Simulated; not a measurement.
Basis sets compared for V(C5H4Me)2(SH)2 (C12H16S2V). Total charge 0; doublet. Geometry r2SCAN-D4/def2-SVP. The program on 2 threads of AMD EPYC 7R13 on a shared host and a share (18 GiB) of an NVIDIA H100 80GB HBM3; times are rough, and most runs start from earlier orbitals.

```
atom    x (Å)    y (Å)    z (Å)
  C1  -0.3689   1.6321   1.5646
  C2  -0.5055   1.5410   3.0428
  C3   0.8433   1.7040   0.8123
  C4   0.5222   1.8516  -0.5527
  C5  -0.9032   1.8627  -0.6665
  C6  -1.4430   1.7212   0.6309
  C7   1.0428  -1.1488  -1.6002
  C8   2.5113  -0.8901  -1.6853
  C9   0.4262  -2.2223  -0.8865
 C10  -0.9747  -2.1428  -1.0531
 C11  -1.2572  -0.9974  -1.8423
 C12  -0.0094  -0.4155  -2.2109
 S13   1.2516  -1.0281   1.7617
 S14  -1.9273  -1.1786   1.5644
 V15  -0.2732  -0.2141   0.0641
 H16  -1.3048   0.8276   3.3008
 H17  -0.7742   2.5301   3.4517
 H18   0.4290   1.2036   3.5093
 H19   1.8482   1.6436   1.2312
 H20   1.2391   1.9414  -1.3675
 H21  -1.4757   1.9664  -1.5880
 H22  -2.4998   1.6639   0.8885
 H23   2.7258   0.1195  -2.0664
 H24   2.9932  -1.6121  -2.3660
 H25   2.9720  -1.0010  -0.6907
 H26   0.9598  -2.9769  -0.3131
 H27  -1.7016  -2.8147  -0.6055
 H28  -2.2465  -0.6499  -2.1409
 H29   0.1214   0.4601  -2.8460
 H30   0.8007  -2.2952   1.8939
 H31  -3.0216  -1.0813   0.7653
```

Single mean-field runs in def2-TZVP are fitted with def2-universal-jkfit.

Binding counts from free atoms (C triplet, S triplet, V quartet, H doublet) in the same basis, without a counterpoise term.

| level | functions | energy (Eh) | HOMO (eV) | LUMO (eV) | binding per atom (eV) | wall time |
| --- | --- | --- | --- | --- | --- | --- |
| PBE-D4/def2-SVP | 315 | -2205.5630 | -4.03 | -2.72 | – | 3.7 s |
| PBE0-D4/def2-SVP | 315 | -2205.6796 | -5.44 | -1.67 | 4.67 | 4.7 s |

(1) Estimate the rows for PBE-D4/def2-TZVP (with forces), PBE0-D4/def2-TZVP.

Answers

(1) 
| level | functions | energy (Eh) | HOMO (eV) | LUMO (eV) | binding per atom (eV) | wall time |
| --- | --- | --- | --- | --- | --- | --- |
| PBE-D4/def2-TZVP (with forces) | 587 | -2206.4536 | -4.17 | -2.87 | – | 6 s |
| PBE0-D4/def2-TZVP | 587 | -2206.5588 | -5.57 | -1.71 | – | 7 s |
